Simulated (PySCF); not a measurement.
HO$_{4}$Re, triplet, at a GFN2-xTB geometry (such geometries of metal compounds can be far from the true shape) (this is perrhenic acid, ReO$_3$(OH), with d$^0$ Re(VII): its ground state is a closed-shell singlet, and the triplet run here is an excited state) (core potentials on Re).

The PySCF input:
```python
from pyscf import gto, scf, dft

mol = gto.Mole()
mol.atom = '''
    Re    0.01596475   -0.01455193   -0.11213261
    O     1.13316379    0.83995704   -0.98404227
    O     0.48841121   -0.31615502    1.61161311
    O    -0.48108850   -1.36603858   -0.92758806
    O    -1.15039449    0.86979573    1.09360555
    H    -1.11809237    0.87092139    2.06123907
'''
mol.basis = 'def2-sv(p)'
mol.ecp = {'Re': 'def2-sv(p)'}
mol.spin = 2
mol.verbose = 4
mol.build()

mf = dft.UKS(mol)
mf.xc = 'pbe'
mf.kernel()
mf.analyze()
```

Problem. What dipole moment does PBE/def2-SV(P) in PySCF give?

Solution. 2.42 D

Problem. Estimate the HOMO energy that PBE/def2-SV(P) returns for this input.

Solution. -6.10 eV

Problem. What is the computed <S^2> (PBE/def2-SV(P))?

Solution. 2.004

Problem. What total energy does PBE/def2-SV(P) give?

Solution. -379.2735 Eh

Problem. Estimate the number of basis functions that PBE/def2-SV(P) returns for this input.

Solution. 83

These values belong to the triplet on which the SCF converged, not to the singlet ground state, and it isn't shown to be the lowest triplet.
